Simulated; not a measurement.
Values are calculated unless marked as measured or tabulated.
Rg0.75+, configuration [He] 2s2 2p(up 3, down 2.25) 3s2 3p6 3d10 4s2 4p6 4d10 4f14 5s2 5p6 5d10 5f14 6s2 6p6 6d10 7s1 (fractional occupations, a model configuration). Code: a radial shooting solver on a logarithmic mesh with Libxc functionals. Model: scalar-relativistic Kohn-Sham, PBE, spin-polarised, spherical densities, point nucleus; open shells are filled with parallel spins first (spin-orbit coupling, left out, can overturn this in heavy ions).

Normalised radial functions P(r) = r R(r), r in bohr:

```
   r/bohr * 6p down, o 7s down, + 6d down (the largest magnitude, 1.11, reaches the edge; | marks zero, & curves that meet)
 0.002116                             & o
  0.00289                             +*o
 0.003949                             +*o
 0.005395                             +o*
 0.007311                             +o*
 0.009988                             &  *
  0.01365                            o+    *
  0.01849                           o |+    *
  0.02526                           o | +   *
  0.03451                           o |  +*
  0.04678                             &   +
   0.0639                       *     |  o +
   0.0873                     *       |  o+
   0.1193                           * &
   0.1616                        +o   |      *
   0.2208                      +   o  |         *
   0.3017                           * +   o
   0.4089              *              |     o  +
   0.5586                      *   o  |        +
   0.7631                    o     +  |              *
    1.034             +            o  |                          *
    1.413        +                    |          o         *
     1.93            +                |        *        o
    2.637                   +         | *             o
    3.574                         +   *        o
    4.882                            +*  o
     6.67                             &o
```

6p down: eigenvalue -66.106 eV, 4 radial nodes at r = 0.0457, 0.129, 0.289, 0.619 bohr, <r> = 1.18 bohr, 90 % of the charge inside 1.68 bohr. 7s down (empty): eigenvalue -14.739 eV, 6 radial nodes at r = 0.0102, 0.0449, 0.117, 0.253, 0.513, 1.10 bohr, <r> = 2.41 bohr, 90 % of the charge inside 3.51 bohr. 6d down: eigenvalue -14.085 eV, 3 radial nodes at r = 0.119, 0.303, 0.712 bohr, <r> = 1.73 bohr, 90 % of the charge inside 2.63 bohr.

The run behind this took 0.44 s of wall time on one thread (processor not recorded).
